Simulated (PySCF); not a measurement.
The aim was a calculation of H2B (SMILES [BH2]), doublet, geometry from GFN2-xTB with PySCF with BLYP/def2-SV(P).

The PySCF input:
```python
from pyscf import gto, scf, dft

mol = gto.Mole()
mol.atom = '''
    B     0.00271313    0.14407631    0.00733080
    H    -1.04992817   -0.34152947    0.00097932
    H     1.03636254   -0.37885211   -0.03763330
'''
mol.basis = 'de2f-sv(p)'
mol.spin = 1
mol.verbose = 4
mol.build()

mf = dft.UKS(mol)
mf.xc = 'blyp'
mf.kernel()
```

The log (banner, timings and long lists left out):

```
Traceback (most recent call last):
  File "site-packages/pyscf/gto/basis/__init__.py", line 695, in load
  File "site-packages/basis_set_exchange/api.py", line 213, in get_basis
  File "site-packages/basis_set_exchange/api.py", line 84, in _get_basis_metadata
KeyError: 'Basis set de2f-sv(p) does not exist'

During handling of the above exception, another exception occurred:

Traceback (most recent call last):
  File "input.py", line 12, in <module>
  File "site-packages/pyscf/gto/mole.py", line 2563, in build
  File "site-packages/pyscf/gto/mole.py", line 458, in format_basis
  File "site-packages/pyscf/gto/mole.py", line 493, in converter
  File "site-packages/pyscf/gto/mole.py", line 486, in load
  File "site-packages/pyscf/gto/basis/__init__.py", line 698, in load
pyscf.lib.exceptions.BasisNotFoundError: de2f-sv(p)
```

Task: What went wrong, and how is it mended?

Result: The basis name is misspelt as de2f-sv(p). The program stops before any SCF cycle: `pyscf.lib.exceptions.BasisNotFoundError: de2f-sv(p)`. Mend: type def2-SV(P).
```diff
 '''
-mol.basis = 'de2f-sv(p)'
+mol.basis = 'def2-sv(p)'
 mol.spin = 1
```
The mended run converges to -25.88093 Eh.
